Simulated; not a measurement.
Born–Oppenheimer molecular dynamics of FGe₂H₅ (8 atoms, charge 0, multiplicity 1). It starts at the highest image of a converged band, a first-order saddle point between two minima.

These are results of RKS B3LYP/def2-SVP, not measurements.

| Item | Value |
| --- | --- |
| ensemble | NVE (velocity Verlet) |
| time step | 0.5 fs |
| steps asked | 200 |
| starting velocities drawn for | 300 K |
| seed | 8445 |

Frames 2.5 fs apart, positions in Å, forces in eV/Å.

Velocities at 50 fs (Å/ps):

```
Ge -4.29 3.42 -4.52
Ge 3.92 -1.12 4.88
H 11.32 -28.82 0.42
H -5.11 9.46 19.22
H -14.64 6.89 -11.73
H 19.43 -15.17 -29.18
H -3.46 -2.21 -1.43
F 1.04 -7.20 -0.19
```

```xyz
8
Properties=species:S:1:pos:R:3:forces:R:3 time_fs=50 energy_less_start_eV=-0.336 T=732
Ge -0.465 0.209 0.145 -0.24 0.21 -1.14
Ge 1.273 -0.071 2.294 0.70 0.01 1.39
H -0.071 -0.648 2.691 -0.10 -0.25 0.39
H 2.415 -0.795 3.018 0.13 -0.31 -0.01
H 1.421 1.383 2.797 -0.22 0.01 -0.43
H 1.569 -0.313 0.795 -0.05 0.26 -0.18
H 0.656 0.772 -0.864 -0.07 0.15 -0.13
F -0.465 -1.416 -0.570 -0.15 -0.08 0.13
8
Properties=species:S:1:pos:R:3:forces:R:3 time_fs=52.5 energy_less_start_eV=-0.353 T=756
Ge -0.476 0.217 0.133 -0.08 -0.33 -1.11
Ge 1.283 -0.074 2.306 0.51 -0.32 0.23
H -0.044 -0.726 2.702 0.06 -0.05 0.26
H 2.408 -0.780 3.066 0.25 -0.25 -0.04
H 1.378 1.400 2.756 -0.20 -0.02 -0.35
H 1.613 -0.341 0.729 -0.31 0.43 0.93
H 0.645 0.771 -0.872 -0.05 0.18 -0.19
F -0.463 -1.434 -0.570 -0.19 0.36 0.27
8
Properties=species:S:1:pos:R:3:forces:R:3 time_fs=55 energy_less_start_eV=-0.367 T=773
Ge -0.487 0.226 0.120 0.05 -0.76 -1.11
Ge 1.294 -0.077 2.319 0.33 -0.70 -0.06
H -0.014 -0.806 2.729 0.26 0.20 0.09
H 2.415 -0.779 3.111 0.18 -0.03 -0.16
H 1.324 1.416 2.693 -0.15 -0.03 -0.19
H 1.639 -0.344 0.715 -0.40 0.42 1.22
H 0.632 0.781 -0.891 -0.07 0.15 -0.16
F -0.461 -1.451 -0.570 -0.20 0.74 0.38
8
Properties=species:S:1:pos:R:3:forces:R:3 time_fs=57.5 energy_less_start_eV=-0.439 T=866
Ge -0.497 0.233 0.107 0.11 -1.05 -1.14
Ge 1.305 -0.080 2.332 0.24 -0.83 0.31
H 0.030 -0.875 2.762 0.27 0.36 -0.04
H 2.432 -0.780 3.147 0.06 0.23 -0.27
H 1.260 1.430 2.620 -0.08 -0.08 0.00
H 1.642 -0.323 0.770 -0.30 0.23 0.76
H 0.614 0.799 -0.920 -0.12 0.08 -0.07
F -0.460 -1.465 -0.568 -0.18 1.05 0.46
8
Properties=species:S:1:pos:R:3:forces:R:3 time_fs=60 energy_less_start_eV=-0.462 T=895
Ge -0.508 0.240 0.092 0.10 -1.24 -1.13
Ge 1.315 -0.085 2.345 0.12 -0.52 1.29
H 0.090 -0.923 2.792 0.04 0.33 -0.06
H 2.454 -0.768 3.166 0.06 0.39 -0.27
H 1.192 1.440 2.546 -0.02 -0.16 0.20
H 1.628 -0.289 0.867 -0.01 -0.09 -0.54
H 0.589 0.822 -0.953 -0.14 0.01 0.02
F -0.459 -1.476 -0.565 -0.15 1.28 0.49
8
Properties=species:S:1:pos:R:3:forces:R:3 time_fs=62.5 energy_less_start_eV=-0.393 T=807
Ge -0.519 0.246 0.077 0.06 -1.34 -1.05
Ge 1.327 -0.089 2.359 -0.02 -0.01 2.01
H 0.152 -0.952 2.820 -0.30 0.15 0.00
H 2.481 -0.733 3.170 0.20 0.40 -0.17
H 1.123 1.440 2.484 0.05 -0.21 0.38
H 1.613 -0.260 0.932 0.24 -0.35 -1.70
H 0.555 0.846 -0.985 -0.12 -0.04 0.05
F -0.459 -1.483 -0.560 -0.12 1.40 0.48
8
Properties=species:S:1:pos:R:3:forces:R:3 time_fs=65 energy_less_start_eV=-0.451 T=882
Ge -0.529 0.251 0.060 0.04 -1.38 -0.87
Ge 1.338 -0.094 2.375 0.02 0.22 0.94
H 0.197 -0.972 2.848 -0.47 -0.02 0.05
H 2.519 -0.675 3.164 0.36 0.33 -0.05
H 1.057 1.428 2.444 0.12 -0.19 0.47
H 1.610 -0.251 0.905 0.10 -0.32 -0.96
H 0.515 0.868 -1.014 -0.06 -0.06 0.00
F -0.459 -1.486 -0.553 -0.11 1.41 0.42
8
Properties=species:S:1:pos:R:3:forces:R:3 time_fs=67.5 energy_less_start_eV=-0.511 T=959
Ge -0.540 0.254 0.043 0.03 -1.34 -0.64
Ge 1.349 -0.099 2.391 0.01 0.08 -0.53
H 0.215 -0.992 2.878 -0.27 -0.02 0.00
H 2.578 -0.596 3.155 0.34 0.26 -0.04
H 0.999 1.405 2.433 0.16 -0.08 0.47
H 1.613 -0.259 0.824 -0.16 -0.15 0.50
H 0.470 0.885 -1.044 0.01 -0.05 -0.07
F -0.460 -1.484 -0.546 -0.12 1.31 0.32
8
Properties=species:S:1:pos:R:3:forces:R:3 time_fs=70 energy_less_start_eV=-0.504 T=950
Ge -0.551 0.257 0.026 0.00 -1.19 -0.42
Ge 1.360 -0.103 2.408 -0.01 -0.21 -1.09
H 0.218 -1.013 2.908 0.10 0.09 -0.09
H 2.655 -0.503 3.143 0.05 0.20 -0.13
H 0.950 1.377 2.449 0.16 0.07 0.41
H 1.607 -0.277 0.769 -0.25 -0.03 1.24
H 0.427 0.900 -1.077 0.07 -0.06 -0.13
F -0.461 -1.478 -0.537 -0.12 1.13 0.20
8
Properties=species:S:1:pos:R:3:forces:R:3 time_fs=72.5 energy_less_start_eV=-0.545 T=1003
Ge -0.561 0.258 0.008 -0.05 -0.89 -0.26
Ge 1.371 -0.108 2.423 0.07 -0.25 -0.95
H 0.227 -1.028 2.933 0.36 0.11 -0.09
H 2.736 -0.397 3.124 -0.31 0.11 -0.21
H 0.910 1.353 2.489 0.14 0.14 0.32
H 1.587 -0.297 0.785 -0.20 0.02 1.23
H 0.387 0.910 -1.118 0.08 -0.10 -0.11
F -0.463 -1.469 -0.528 -0.09 0.86 0.07
8
Properties=species:S:1:pos:R:3:forces:R:3 time_fs=75 energy_less_start_eV=-0.630 T=1111
Ge -0.572 0.259 -0.010 -0.11 -0.47 -0.16
Ge 1.382 -0.113 2.437 0.16 0.13 -0.26
H 0.256 -1.038 2.953 0.35 -0.02 0.03
H 2.799 -0.285 3.092 -0.50 -0.05 -0.17
H 0.879 1.337 2.548 0.14 0.08 0.21
H 1.555 -0.317 0.870 -0.06 -0.02 0.43
H 0.352 0.915 -1.166 0.06 -0.15 -0.03
F -0.464 -1.457 -0.518 -0.04 0.51 -0.05
8
Properties=species:S:1:pos:R:3:forces:R:3 time_fs=77.5 energy_less_start_eV=-0.608 T=1083
Ge -0.583 0.259 -0.029 -0.18 0.02 -0.09
Ge 1.393 -0.118 2.452 0.11 0.81 0.98
H 0.305 -1.050 2.976 0.17 -0.27 0.24
H 2.833 -0.176 3.051 -0.39 -0.23 -0.01
H 0.856 1.325 2.620 0.13 -0.07 0.08
H 1.520 -0.338 0.978 0.11 -0.16 -1.08
H 0.321 0.911 -1.215 0.04 -0.19 0.05
F -0.466 -1.443 -0.509 0.01 0.08 -0.16
```

Of the whole run (100 fs, mean temperature of the second half 968 K): The conserved energy stayed within 0.063 meV per atom of its start (net change -0.023 meV per atom), so the integration is sound. The kinetic energy rose, since the run started high on the potential surface and went downhill. It ends in pieces (FGeH + GeH4), so much of that is their flight and rotation, not heat. A run of 0.1 ps of so small a system gives no equilibrium averages. The orbitals stay closed-shell, which can raise the energy where a bond breaks towards radicals; this wasn't checked here.

Time of the run: 7.5 min on 2 threads of Arm Neoverse V2, on a shared host, peak memory 0.24 GiB.
